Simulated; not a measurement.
Reaction (substitution at a C–Si bond): `C#C[SiH](OC)OC` + `N[SiH3]` → `C#CN[SiH3]` + `CO[SiH2]OC`

Computed with an electronic-structure code on PBE0-D4/def2-TZVP structures; ΔE is electronic, products minus reactants. CCSD(T)/CBS is the MP2 limit (def2-TZVPP, def2-QZVPP) plus CCSD(T) − MP2 in def2-TZVPP, frozen cores. This one scheme is used for every species. DFT in def2-TZVPP. B3LYP here is the variant with VWN-RPA as its local correlation; programs differ in this. Each species was taken in one conformer, which may not be the lowest.

```
         species  B3LYP-D4 energy (Eh)
`C#C[SiH](OC)OC`            -597.38056
       `N[SiH3]`            -347.33620
    `C#CN[SiH3]`            -423.50120
    `CO[SiH2]OC`            -521.18327
```

Question: Work out ΔE.

Answer: ΔE = (-423.50120) + (-521.18327) − (-597.38056) − (-347.33620) = 0.03229 Eh = +84.8 kJ/mol. CCSD(T)/CBS gives +99.7 kJ/mol.

Largest T1 diagnostic among the species: 0.012.

In def2-TZVPP, CCSD(T) changes the Hartree–Fock value by +8.6 kJ/mol (the triples alone add +1.2 kJ/mol) and MP2 changes it by +10.6 kJ/mol. The D4 term adds +3.1 kJ/mol with B3LYP and +2.0 kJ/mol with PBE0; it sums over pairs of atoms, weighted by their polarisabilities, and B3LYP, whose exchange is more repulsive, gets the larger term. From PBE to PBE0 (25 % exact exchange), in def2-TZVPP and without D4, ΔE moves by +3.2 kJ/mol.

Wall-clock times of runs on species here (7 to 15 atoms): PBE0-D4/def2-TZVPP single point (4 runs), 0.6 to 3.6 s each on 2 to 4 threads, plus one NVIDIA H100 GPU for one of the runs; PBE0-D4/def2-TZVP vibrational analysis (3 runs), 15 s to 3.4 min each on 2 to 4 threads. They ran on various AMD EPYC, Arm Neoverse and Intel Xeon processors. The hosts and some GPUs were shared, so the times are rough. The program was a development build.
